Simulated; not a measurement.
Values are calculated unless marked as measured or tabulated.
Kinetic energies: the exact non-interacting value of the Kohn-Sham orbitals and orbital-free approximations, as 100 (|E| - |E exact|)/|E exact|, negative where the magnitude is too small. Species: Pd [Kr] 4d10; Ar3+ [Ne] 3s2 3p3; Sb47+ [He] 2s2; Og [Rn] 5f14 6d10 7s2 7p6; Re [Xe] 4f14 5d5 6s2. Code: a radial shooting solver on a logarithmic mesh with Libxc functionals. Model: non-relativistic Kohn-Sham, r2SCAN, spin-polarised, spherical densities, point nucleus; meta-GGA in the generalised Kohn-Sham scheme. Every spin shell is full or empty, so the densities are truly spherical. Functionals are evaluated on that one density, not self-consistently.

exact (hartree): Pd 4938.13; Ar3+ 523.926; Sb47+ 3171.70; Og 46323.2; Re 15784.7
Thomas-Fermi: Pd -5.41; Ar3+ -7.07; Sb47+ -11.27; Og -4.07; Re -4.74
von Weizsacker: Pd -57.27; Ar3+ -40.93; Sb47+ -13.71; Og -68.93; Re -63.78
TF + vW: Pd +37.31; Ar3+ +52.00; Sb47+ +75.02; Og +26.99; Re +31.48
LC94: Pd +0.08; Ar3+ +0.19; Sb47+ -1.61; Og +0.03; Re -0.01
APBEK: Pd +0.14; Ar3+ +0.31; Sb47+ -1.58; Og +0.04; Re +0.02
revAPBEK: Pd +0.33; Ar3+ +0.65; Sb47+ -0.84; Og +0.15; Re +0.17
Perdew 92: Pd -0.66; Ar3+ -0.50; Sb47+ -1.66; Og -0.62; Re -0.71
Thakkar: Pd -0.53; Ar3+ -0.06; Sb47+ -1.46; Og -0.89; Re -0.78
LKT: Pd +19.84; Ar3+ +29.62; Sb47+ +47.72; Og +13.76; Re +16.30
PG1: Pd +15.61; Ar3+ +23.95; Sb47+ +40.70; Og +10.69; Re +12.71
DePristo-Kress: Pd -0.07; Ar3+ +0.10; Sb47+ -2.73; Og -0.21; Re -0.22

Time and hardware: 5 timed runs behind this took 0.11 to 0.53 s of wall time each (median 0.3 s), on one thread (processor not recorded).
